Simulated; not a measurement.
Reaction (redistribution): `BOC(C)[SiH3]` + `C[CH2][AlH][TeH]` → `[SiH3][CH2][AlH][TeH]` + `BOC(C)C`

Calculated with an electronic-structure code (gas phase, PBE0-D4/def2-TZVP geometries, no zero-point term in ΔE). CBS: MP2 limit from def2 TZ/QZ plus the TZ coupled-cluster correction, frozen cores. def2 core potentials past Kr. For Te outer-core shells are correlated without core-valence functions, which leaves a few kJ/mol of doubt a bond. Each species was taken in one conformer, which may not be the lowest.

```json
{"species": "`BOC(C)[SiH3]`", "MP2/CBS(def2) energy (Eh)": "-470.49338"}
{"species": "`C[CH2][AlH][TeH]`", "MP2/CBS(def2) energy (Eh)": "-590.04601"}
{"species": "`[SiH3][CH2][AlH][TeH]`", "MP2/CBS(def2) energy (Eh)": "-841.06955"}
{"species": "`BOC(C)C`", "MP2/CBS(def2) energy (Eh)": "-219.49519"}
```

Question: Work out ΔE.

Answer: ΔE = (-841.06955) + (-219.49519) − (-470.49338) − (-590.04601) = -0.02535 Eh = -66.6 kJ/mol. CCSD(T)/CBS gives -64.3 kJ/mol.

Largest T1 diagnostic among the species: 0.013.

From PBE to PBE0 (25 % exact exchange), in def2-TZVPP and without D4, ΔE moves by −4.5 kJ/mol.

Wall-clock times of runs on species here (11 to 14 atoms): PBE0-D4/def2-TZVPP single point (4 runs), 2.5 to 4.1 s each; CCSD(T)/def2-TZVPP single point (4 runs), 2.8 to 3.9 min each. They ran on 4 threads of Arm Neoverse V1 or Arm Neoverse V2 (where recorded). Some hosts were shared, and the program was a development build.
